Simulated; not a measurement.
Reactions of BrLi, SMILES `[Li][Br]`.

Calculated with an electronic-structure code (gas phase, PBE0-D4/def2-TZVP geometries, no zero-point term in ΔE). CCSD(T)/CBS is the MP2 limit (def2-TZVPP, def2-QZVPP) plus CCSD(T) − MP2 in def2-TZVPP, frozen cores. This one scheme is used for every species. Double bonds are as drawn, so ΔE can hold a change between cis and trans. Functionals use def2-TZVPP. B3LYP here is the variant with VWN-RPA as its local correlation; programs differ in this. Elements past krypton have def2 core potentials. For Br, I, Li outer-core shells are correlated without core-valence functions, which leaves a few kJ/mol of doubt a bond. Scalar relativity is left out up to krypton. One conformer a species, not always the lowest.

```csv
reaction,CCSD(T)/CBS(def2) (kcal/mol)
`[Li][Br]` + CH₃SH → `[Li][S]C` + HBr,29.5
`[Li][Br]` + `O=C/C=C\O` → `[Li-]1[O]C=CC=[O+]1` + HBr,-7.5
`[Li][Br]` + `F/C=C\I` → `[Li][I]` + `F/C=C/Br`,4.0
`[Li][Br]` + HCl → `[Li][Cl]` + HBr,3.3
`[Li][Br]` + `CCF` → `[LiH]` + `CC(F)Br`,?
```

Fill in the missing values. (An estimate is asked.)

Computed: `[Li][Br]` + `CCF` → `[LiH]` + `CC(F)Br`: +75.8 kcal/mol.

Largest T1 diagnostic: 0.018, for `O=C/C=C\O`.

Wall times of runs on species here (2 to 9 atoms): PBE0-D4/def2-TZVPP single point (14 runs), 0.2 to 3.7 s each on 2 to 4 threads; MP2/def2-QZVPP single point (5 runs), 10 to 25 s each on 2 threads. They ran on various AMD EPYC, Arm Neoverse and Intel Xeon processors (where recorded). Some hosts were shared, and the program was a development build.
